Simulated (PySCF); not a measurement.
## Unknown: peak-picked proton spectrum

Formula C$_{4}$H$_{3}$F$_{5}$. The spectrum was simulated from the full spin Hamiltonian at 400 MHz with 1.2 Hz Lorentzian lines, from shifts rounded to 0.01 ppm and J to 0.1 Hz, couplings under 1 Hz left out.

```tsv
region	integral (H)	ppm	Hz	height
1	1	6.411	2564.6	2
1		6.392	2556.7	21
1		6.388	2555.3	35
1		6.382	2552.8	47
1		6.353	2541.0	18
1		6.344	2537.5	58
1		6.342	2536.8	51
1		6.338	2535.2	75
1		6.334	2533.8	37
1		6.322	2529.0	4
1		6.299	2519.6	2
2	2	6.247	2498.8	10
2		6.244	2497.7	10
2		6.220	2488.0	23
2		6.217	2486.8	31
2		6.214	2485.7	22
2		6.201	2480.5	5
2		6.190	2475.9	36
2		6.187	2474.7	33
2		6.171	2468.5	14
2		6.168	2467.2	15
2		6.163	2465.2	20
2		6.160	2464.1	19
2		6.145	2458.1	29
2		6.143	2457.0	31
2		6.140	2456.0	22
2		6.134	2453.6	100
2		6.128	2451.2	79
2		6.122	2448.7	51
2		6.104	2441.5	42
2		6.100	2439.9	24
```

- coordinates at the PBE0-D3(BJ)/def2-SVP level
- GIAO PBE0/pcSseg-1 shieldings
- J couplings at B3LYP/pcJ-1 (spin–dipole term only in couplings to heteroatoms)
- run in PySCF 2.14.0 with density-fitted response routines
- gas phase, a single conformation, averaged over atoms made equivalent by symmetry, fast rotation or ring inversion, relativity neglected

References, each an isolated molecule treated in the same way: ¹H (31.27 ppm) vs TMS.

Problem. Analyse the multiplets.

Solution. ¹H NMR (400 MHz, computed): δ 6.36 (m, 1H), 6.18 (m, 1H), 6.12 (m, 1H). These are first-order names from the parameters used; overlap and second-order distortion can hide them in the list.

Problem. What is the compound?

Solution. 3,3,4,4,4-pentafluorobut-1-ene (SMILES C(C(C=C)(F)F)(F)(F)F).

Structure with atom numbers: `[CH2:1]=[CH:2][C:3]([F:4])([F:5])[C:6]([F:7])([F:8])[F:9]`. Each H is labelled by its parent atom. Ha(C1) is cis to C3; Hb(C1) is trans to C3.

δ 6.36: Ha(C1), hydrogen on a terminal =CH2 carbon, coupled to H(C2) (18.8 Hz), F4/F5 (1.7 Hz), Hb(C1) (1.2 Hz). δ 6.18: H(C2), hydrogen on an alkene CH, coupled to Ha(C1) (18.8 Hz), Hb(C1) (12.3 Hz), F4/F5 (11.4 Hz), F7/F8/F9 (1.3 Hz). δ 6.12: Hb(C1), hydrogen on a terminal =CH2 carbon, coupled to H(C2) (12.3 Hz), Ha(C1) (1.2 Hz).

The data come from this structure; uniqueness wasn't tested.

Multiplet labels drop couplings under 1 Hz and merge nearly equal ones. Unscaled 3J(H,H) at this level run about 10 % above measured values.

Wall time of the runs with 12 atoms in the input: PBE0/pcSseg-1 NMR shielding, 17 s; B3LYP/pcJ-1 indirect spin-spin coupling, 94 s. They ran on one thread (processor not recorded). This isn't a like-for-like benchmark.
